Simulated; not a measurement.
The numbers below are computed, except where a source is named.
Species: Eu XIII. Configuration: [Kr] 4d10 4f3 5s2 (the NIST ground configuration).

Level of theory: Dirac Kohn-Sham, PBE, spin-unpolarised, spherical densities, point nucleus; open shells fill j = l - 1/2 first (a radial shooting solver on a logarithmic mesh with Libxc functionals).

Energy parts (hartree):
part                       energy
total                 -10810.8077
kinetic                11760.9889
electron-nucleus      -26098.6938
Hartree                 3761.9197
exchange-correlation    -235.0224

Orbitals (lengths in bohr, moments of r in powers of bohr; r(90%) holds 90 % of the orbital's charge):
orbital  occ.  eigenvalue (hartree)  r(90%)   <1/r>  small-component weight
1s1/2       2             -1784.292  0.0403   70.25                5.50e-02
2s1/2       2             -299.9457   0.147   16.72                1.21e-02
2p1/2       2             -284.9688   0.130   16.70                1.22e-02
2p3/2       4             -261.1543   0.139   14.82                1.13e-02
3s1/2       2             -72.66590   0.366   6.090                3.82e-03
3p1/2       2             -66.20407   0.359   6.004                3.76e-03
3p3/2       4             -61.34674   0.377   5.530                3.52e-03
3d3/2       4             -50.17237   0.349   5.404                3.40e-03
3d5/2       6             -49.11621   0.354   5.286                3.33e-03
4s1/2       2             -20.97126   0.801   2.574                1.24e-03
4p1/2       2             -18.45388   0.826   2.475                1.17e-03
4p3/2       4             -17.33922   0.863   2.319                1.09e-03
4d3/2       4             -13.16958   0.927   2.126                9.46e-04
4d5/2       6             -12.96137   0.939   2.088                9.25e-04
4f5/2       3              -7.95598    1.10   1.743                6.63e-04
4f7/2       0              -7.92089    1.10   1.731                6.56e-04
5s1/2       2              -8.41644    1.63   1.176                3.96e-04
5p1/2       0              -7.52774    1.72   1.108                3.62e-04
5p3/2       0              -7.25266    1.78   1.060                3.45e-04
6s1/2       0              -4.60163    2.79  0.6775                1.91e-04

The highest occupied level is 4f5/2 at -216.49 eV. The density falls to 0.001 e/bohr^3 at r = 2.23 bohr.

Run time: the calculation behind this took 0.2 s on one thread (processor not recorded).
